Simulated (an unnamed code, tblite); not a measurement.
Removing and adding an electron: CrCl porphine (C20H12ClCrN4). Charge 0, multiplicity 4. Geometry: PBE-D4/def2-SVP. The unnamed code, gas phase; energy differences of separate SCF runs; the oxidised species is a quintet (the triplet lies 0.11 eV higher at PBE0-D4/def2-TZVP); the reduced species is a triplet (the quintet lies 0.16 eV higher at PBE0-D4/def2-TZVP).

```xyz
38

C    -4.258   -0.568    0.148
C    -4.138    0.430    1.082
C    -2.730    0.742    1.179
C    -2.191    1.716    2.023
C    -0.835    2.026    2.141
C    -0.301    3.033    3.031
C     1.060    3.040    2.848
C     1.351    2.037    1.848
C     2.631    1.738    1.377
C     2.937    0.768    0.421
C     4.273    0.469   -0.043
C     4.152   -0.530   -0.977
C     2.743   -0.837   -1.079
C     2.204   -1.802   -1.933
C     0.849   -2.121   -2.042
C     0.315   -3.132   -2.926
C    -1.045   -3.139   -2.745
C    -1.337   -2.131   -1.750
C    -2.618   -1.823   -1.288
C    -2.923   -0.862   -0.322
N    -2.000   -0.063    0.325
N    -0.170   -1.527   -1.322
N     2.016   -0.045   -0.212
N     0.186    1.419    1.435
H    -5.168   -1.072   -0.201
H    -4.928    0.921    1.663
H    -2.894    2.283    2.649
H    -0.903    3.651    3.707
H     1.813    3.664    3.343
H     3.468    2.313    1.796
H     5.183    0.967    0.311
H     4.943   -1.027   -1.552
H     2.905   -2.357   -2.571
H     0.918   -3.756   -3.598
H    -1.798   -3.768   -3.235
H    -3.458   -2.386   -1.720
Cr   -0.016    0.111   -0.116
Cl   -0.234    1.618   -1.698
```

The xTB rows come from tblite. Single mean-field runs in def2-TZVP are fitted with def2-universal-jkfit. HOMO above LUMO, or a gap near zero within one spin, warns that the state may not be the lowest or that an electron is smeared out. The order of the spin states hangs on the level: the triplet lies 0.14 eV below the quintet at PBE-D4/def2-TZVP, but 0.05 eV above it at r2SCAN-D4/def2-TZVP. The triplet is doubtful at PBE-D4/def2-TZVP (⟨S²⟩ 2.46, where a pure state has 2.00). The triplet is doubtful at r2SCAN-D4/def2-TZVP (⟨S²⟩ 3.09, where a pure state has 2.00).

Question: Estimate orbital energies and vertical ionisation energies and electron affinities at: GFN1-xTB; GFN2-xTB; PBE-D4/def2-TZVP; revPBE-D4/def2-TZVP; r2SCAN-D4/def2-TZVP; PBE0-D4/def2-TZVP.

Answer: 
```
              level  −HOMO (eV)  vertical IE (eV)  −LUMO (eV)  vertical EA (eV)  HOMO–LUMO gap (eV)  IE − EA (eV)                                                                            remarks
           GFN1-xTB           –             12.77           –              8.36                   –          4.41                                                                                  –
           GFN2-xTB           –             11.92           –              7.14                   –          4.78                                                                                  –
   PBE-D4/def2-TZVP        5.28              7.07        3.29                 –                1.98             –  gap within one spin near zero (+1 quintet), lower spin may lie lower (+1 quintet)
revPBE-D4/def2-TZVP        5.19              7.07        3.20                 –                1.99             –  gap within one spin near zero (+1 quintet), lower spin may lie lower (+1 quintet)
r2SCAN-D4/def2-TZVP        5.37              7.02        3.24                 –                2.13             –                                                                                  –
  PBE0-D4/def2-TZVP        5.86              7.05        2.75                 –                3.11             –                                         spin-contaminated (⟨S²⟩ 6.13) (+1 quintet)
```

Run but left out: HF/def2-TZVP (quartet: ⟨S²⟩ 5.72, where a pure state has 3.75); LDA (SPW92)/def2-TZVP (charge +1 quintet: an occupied level 0.00 eV above an empty one); LDA (SPW92)/def2-TZVP, PBE-D4/def2-TZVP, revPBE-D4/def2-TZVP, r2SCAN-D4/def2-TZVP, PBE0-D4/def2-TZVP (charge -1 triplet: ⟨S²⟩ 2.70 to 3.01, where a pure state has 2.00).   HOMO and LUMO are the levels of the spin that leaves or enters (xTB has no such levels and no spin-polarisation term). Other spin states of the ions may lie lower, which would lower the ionisation energy or raise the affinity. Raw xTB energy differences between charge states are shifted by several eV; the methods need an empirical correction for them.

Wall times with 38 atoms in the input: PBE-D4/def2-TZVP single point in the unnamed code (2 runs), 16 to 17 s each on one NVIDIA H100 GPU, with 2 threads; revPBE-D4/def2-TZVP single point in the unnamed code (2 runs), 15 to 19 s each on one NVIDIA H100 GPU, with 2 threads; PBE0-D4/def2-TZVP single point in the unnamed code (2 runs), 16 to 19 s each on one NVIDIA H100 GPU, with 2 threads; r2SCAN-D4/def2-TZVP single point in the unnamed code (2 runs), 21 to 25 s each on one NVIDIA H100 GPU, with 2 threads. They ran on 2 threads of AMD EPYC 7R13, plus one NVIDIA H100 GPU. Each time covers all that its run computed. The hosts and some GPUs were shared with other jobs. The unnamed code was a development build.
